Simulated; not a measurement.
The same redistribution along the group O, S, Se.

Calculated with an electronic-structure code (gas phase, PBE0-D4/def2-TZVP geometries, no zero-point term in ΔE). CCSD(T)/CBS is the MP2 limit (def2-TZVPP, def2-QZVPP) plus CCSD(T) − MP2 in def2-TZVPP, frozen cores. Functionals use def2-TZVPP. For Ga, Se outer-core shells are correlated without core-valence functions, which leaves a few kJ/mol of doubt a bond. Scalar relativity is left out up to krypton. Each species was taken in one conformer, which may not be the lowest.

```json
{"reaction": "`[OH][GaH][F]` + `BNCC` → `B[NH][GaH][F]` + ethanol", "ωB97M-V (kcal/mol)": "10.0", "LDA (SPW92) (kcal/mol)": "11.7", "CCSD(T)/CBS(def2) (kcal/mol)": "10.1"}
{"reaction": "`[F][GaH][SH]` + `BNCC` → `B[NH][GaH][F]` + `CCS`", "ωB97M-V (kcal/mol)": "10.8", "LDA (SPW92) (kcal/mol)": "13.7", "CCSD(T)/CBS(def2) (kcal/mol)": "9.5"}
{"reaction": "`[F][GaH][SeH]` + `BNCC` → `B[NH][GaH][F]` + `CC[SeH]`", "ωB97M-V (kcal/mol)": "12.4", "LDA (SPW92) (kcal/mol)": "15.7", "CCSD(T)/CBS(def2) (kcal/mol)": "11.1"}
```

Largest T1 diagnostic: 0.015, for `[OH][GaH][F]`.

Wall times of runs on species here (5 to 12 atoms): PBE0-D4/def2-TZVPP single point (8 runs), 1.6 to 3.8 s each; PBE0-D4/def2-TZVP vibrational analysis (8 runs), 46 s to 2.9 min each. They ran on 2 to 4 threads of Arm Neoverse V1 or Intel Xeon Platinum 8259CL (where recorded). Some hosts were shared with other jobs. The program was a development build.
